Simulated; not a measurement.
Results of a calculation; reference values are marked as such.
Bh2+, configuration [Rn] 5f14 6d4 7s1.

Level of theory: Dirac Kohn-Sham, PBE, spin-unpolarised, spherical densities, finite nucleus; open shells are shared between the two j in proportion to 2j + 1; Fermi nuclear charge, rms radius 5.97 fm (estimated from 0.836 A^(1/3) + 0.57 fm) (a radial shooting solver on a logarithmic mesh with Libxc functionals).

Energy parts (hartree):
total: -41791.6483
kinetic: 56861.1918
electron-nucleus: -113084.2874
Hartree: 15071.5629
exchange-correlation: -640.1155

Orbitals (lengths in bohr, moments of r in powers of bohr; r(max) is where P^2 peaks):
orbital  occ.  eigenvalue (hartree)   <1/r>       <r^4>    r(max)
1s1/2       2             -6220.399   166.1   8.338e-08  0.005945
2s1/2       2             -1236.679   43.79  0.00001033   0.03779
2p1/2       2             -1202.129   44.12   5.528e-06   0.02538
2p3/2       4             -893.7856   27.22  0.00001446   0.03652
3s1/2       2             -327.2655   15.53   0.0003693    0.1081
3p1/2       2             -310.6501   15.52   0.0003015   0.09875
3p3/2       4             -236.8894   11.02   0.0006033    0.1204
3d3/2       4             -210.8340   10.92   0.0003669   0.09142
3d5/2       6             -197.5195   10.19   0.0004401   0.09685
4s1/2       2             -91.26409   6.637    0.007020    0.2393
4p1/2       2             -83.27828   6.548    0.006841    0.2338
4p3/2       4             -62.66048   5.015     0.01249    0.2739
4d3/2       4             -50.17006   4.846     0.01207    0.2601
4d5/2       6             -46.68361   4.585     0.01403    0.2707
4f5/2       6             -30.24660   4.362     0.01203    0.2230
4f7/2       8             -29.24164   4.265     0.01291    0.2275
5s1/2       2             -22.86814   3.047      0.1067    0.4805
5p1/2       2             -19.40605   2.941      0.1190    0.4868
5p3/2       4             -13.74135   2.345      0.2191    0.5641
5d3/2       4              -8.68919   2.134      0.3089    0.5883
5d5/2       6              -7.86856   2.026      0.3650    0.6112
6s1/2       2              -4.24058   1.307       2.188    0.9782
6p1/2       2              -3.09602   1.189       3.147     1.040
5f5/2       6              -2.08240   1.597       1.134    0.6805
6p3/2       4              -2.07258  0.9342       7.000     1.244
5f7/2       8              -1.93212   1.553       1.276    0.6946
6d3/2     1.6              -0.83793  0.6714       28.76     1.568
7s1/2       1              -0.83693  0.4933       80.20     2.311
6d5/2     2.4              -0.76458  0.6280       36.82     1.662

The highest occupied level is 6d5/2 at -20.805 eV. The electron density at the nucleus is 2.244e+07 e/bohr^3. The density falls to 0.001 e/bohr^3 at r = 4.05 bohr. Summed over all electrons, <r^2> = 61.63 bohr^2, which gives a Langevin (diamagnetic) susceptibility term of -48.8 x 10^-6 cm^3/mol.

Timing: the calculation behind this needed 0.22 s on one thread (processor not recorded).
